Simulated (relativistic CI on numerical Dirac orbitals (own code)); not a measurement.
# Fm4+ (5f10) in a crystal field

Calculated by Dirac-Coulomb-Breit CI, KLI orbitals optimised for each configuration, QED by a radiative potential, valence Slater integrals scaled by 0.8, one configuration in a parametric crystal field (own radial code).

Field parameters in Wybourne normalisation; cubic f-shell fields have B⁴₄ = √(5/14) B⁴₀ and B⁶₄ = −√(7/2) B⁶₀. The field is a parameter set, without covalency.

S is read from ⟨S²⟩ = S(S + 1).

Powder χT (cm³ K mol⁻¹) by Van Vleck's formula, with temperature-independent terms:

```
                                                                           Field    2 K   5 K  10 K  20 K  50 K  100 K  200 K  300 K
D3d, B20 = 3350, B40 = -5440, B43 = 6390, B60 = 2730, B63 = 970, B66 = 1770 cm⁻¹    2.9   3.4  4.22  5.85  9.13   10.8   11.7   12.1
           D4h, B20 = -3780, B40 = 3490, B44 = 3450, B60 = -230, B64 = -500 cm⁻¹    2.7  6.36  9.55  11.2  11.9   12.2   12.6   12.8
          D4h, B20 = 6250, B40 = 1460, B44 = -1920, B60 = 1460, B64 = -2400 cm⁻¹   10.4  10.5  10.6  10.7  10.9   11.3     12   12.4
                                               Oh, B40 = -4300, B60 = -1510 cm⁻¹   6.79  6.92  7.14  7.58  8.82   10.3   11.8   12.4
                                                 Oh, B40 = 7990, B60 = 1610 cm⁻¹  0.464  1.16  2.32  4.59   8.8   10.6   11.6     12
                                               Oh, B40 = -4200, B60 = -1250 cm⁻¹   6.46  6.65  6.97   7.6  9.18   10.7   12.1   12.6
```

Task: For D4h, B20 = -3780, B40 = 3490, B44 = 3450, B60 = -230, B64 = -500 cm⁻¹: what effective moment follows at 300 K?

Result: μ_eff = √(8χT) = 10.13 μB. The LS value g√(J(J + 1)) of the free ion's 5I_8 level is 10.61 μB. The level holds only 73 % of that term, so intermediate coupling accounts for much of any difference.
